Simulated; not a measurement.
Start from `CO[CH](C)[AlH2]` and change one atom or group to get `COC(C)OC`.

PBE0-D4/def2-TZVP geometries, multiplicity 1. Each molecule was computed in one conformer, which needn't be the lowest.

| property | `CO[CH](C)[AlH2]` |
| --- | --- |
| LUMO energy (PBE0/def2-TZVPP) / eV | -1.45 |
| LUMO energy (B3LYP/def2-TZVPP) / eV | -1.67 |
| HOMO–LUMO gap (B3LYP/def2-TZVPP) / eV | 4.68 |
| zero-point energy (PBE0-D4/def2-TZVP) / kJ/mol | 288.7 |
| HOMO–LUMO gap (PBE/def2-TZVPP) / eV | 2.98 |
| HOMO energy (PBE0/def2-TZVPP) / eV | -6.54 |

Problem. What does the change do to each property? (Estimate.)

Solution. Computed: 
| property | `COC(C)OC` | shift |
| --- | --- | --- |
| LUMO energy (PBE0/def2-TZVPP) / eV | 1.27 | 2.72 |
| LUMO energy (B3LYP/def2-TZVPP) / eV | 0.93 | 2.60 |
| HOMO–LUMO gap (B3LYP/def2-TZVPP) / eV | 8.22 | 3.54 |
| zero-point energy (PBE0-D4/def2-TZVP) / kJ/mol | 370.3 | 81.6 |
| HOMO–LUMO gap (PBE/def2-TZVPP) / eV | 6.38 | 3.40 |
| HOMO energy (PBE0/def2-TZVPP) / eV | -7.50 | -0.96 |

With PBE0 the HOMO falls by 0.96 eV and the LUMO rises by 2.72 eV, so the gap widens by about 3.68 eV. PBE moves the HOMO by -0.71 eV and ωB97M-V by -1.12 eV. The zero-point energy changes by 81.6 kJ/mol with +6 modes.

B3LYP here is the variant with VWN-RPA as its local correlation; programs differ in this.

Positive LUMOs are unbound, so they and the gaps depend on the basis.

Wall times of runs on species here (14 to 16 atoms): PBE0-D4/def2-TZVPP single point (2 runs), 2 to 3.9 s each on 2 to 4 threads, plus one NVIDIA H100 GPU for one of the runs; PBE0-D4/def2-TZVP vibrational analysis (2 runs), 2 to 5.2 min each on 2 to 4 threads, plus one NVIDIA H100 GPU for one of the runs. They ran on AMD EPYC 7R13 or Intel Xeon Platinum 8581C. The hosts and some GPUs were shared with other jobs. The program was a development build.
